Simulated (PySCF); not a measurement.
C₂H₆BF₃O, charge -1, doublet, at the geometry of the source list (a state made from the parent by changing its charge; the spin is typed, not shown lowest) (in this run its highest filled SCF level lies above zero, so its values depend strongly on the basis, on diffuse functions most of all). Base run: B3LYP/STO-3G (PySCF).

The PySCF input:
```python
from pyscf import gto, scf, dft

mol = gto.M(
    atom='''
B    -0.844900   -0.569300    1.195100
F    -0.126400    0.229000    2.011500
F    -0.594300   -1.876400    1.329600
F    -2.132100   -0.225400    1.079800
C     1.113900   -0.680500   -0.549400
O    -0.215900   -0.204100   -0.369200
C    -0.346800    1.181800   -0.669800
H     1.808100   -0.168100    0.122100
H     1.107400   -1.744700   -0.323000
H     1.408800   -0.520900   -1.588300
H    -0.104900    1.340400   -1.722400
H     0.310000    1.784000   -0.036400
H    -1.382900    1.454300   -0.479600
''',
    basis='sto-3g',
    charge=-1,
    spin=1,
    verbose=4,
)

mf = dft.UKS(mol)
mf.xc = 'b3lyp'
mf.kernel()
mf.analyze()
```

Variants of this job, named by their change:

| change | ΔE vs base (µEh) | SCF cycles | <S^2> | outcome |
|---|---|---|---|---|
| base | 0.0 | 10 | 0.753 | converged |
| conv_tol_grad = 1e-7 | 0.0 | 15 | 0.753 | converged |
| diis = off; damp = 0.6 (with mf.diis_start_cycle = 200; with mf.max_cycle = 150) | 0.0 | 27 | 0.753 | converged |
| conv_tol = 1e-11 | 0.0 | 12 | 0.753 | converged |
| DIIS = EDIIS | - | 50 | - | not converged |
| level_shift = 1.0 (with mf.max_cycle = 100) | 0.0 | 48 | 0.753 | converged |
| damp = 0.5; diis_start_cycle = 5 | 0.0 | 12 | 0.753 | converged |
| conv_tol = 1e-7 | 0.0 | 9 | 0.753 | converged |
| diis = off (with mf.max_cycle = 100) | - | 100 | - | not converged |
| init_guess = mod_huckel | 0.0 | 17 | 0.753 | converged |
| level_shift = 0.3 (with mf.max_cycle = 100) | 0.0 | 21 | 0.753 | converged |
| init_guess = vsap | 0.0 | 12 | 0.753 | converged |
| init_guess = sap | 0.0 | 20 | 0.753 | converged |

Open shells are given as the SCF converged; they aren't shown to be the lowest states, and a large step between rows can be another state.
